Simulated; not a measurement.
The uranium ion U30+, 62 electrons, occupied as [Kr] 4d10 4f14 5s2. All-electron calculation, non-relativistic Kohn-Sham, LB94 model potential, spin-polarised, spherical densities, point nucleus; relativity is left out, which matters for an element this heavy. Program: a radial shooting solver on a logarithmic mesh with Libxc functionals.

Normalised radial functions P(r) = r R(r), r in bohr:

r	4d
0.001054	0.0000
0.001373	0.0001
0.001787	0.0001
0.002309	0.0003
0.003006	0.0006
0.003914	0.0013
0.005097	0.0028
0.006637	0.0060
0.008573	0.0121
0.01116	0.0248
0.01454	0.0494
0.01893	0.0955
0.02465	0.1775
0.03184	0.3083
0.04146	0.5099
0.05398	0.7712
0.07029	1.0306
0.0908	1.1480
0.1182	0.9414
0.154	0.2751
0.2005	-0.7245
0.261	-1.6103
0.3372	-1.9009
0.4391	-1.5202
0.5717	-0.8227
0.7444	-0.2827
0.9694	-0.0552
1.252	-0.0057
1.63	-0.0002
2.123	0.0000

4d: eigenvalue -1552.9 eV, 1 radial node at r = 0.166 bohr, <r> = 0.355 bohr, 90 % of the charge inside 0.522 bohr.

The calculation behind this took 0.21 s of wall time on one thread (processor not recorded).
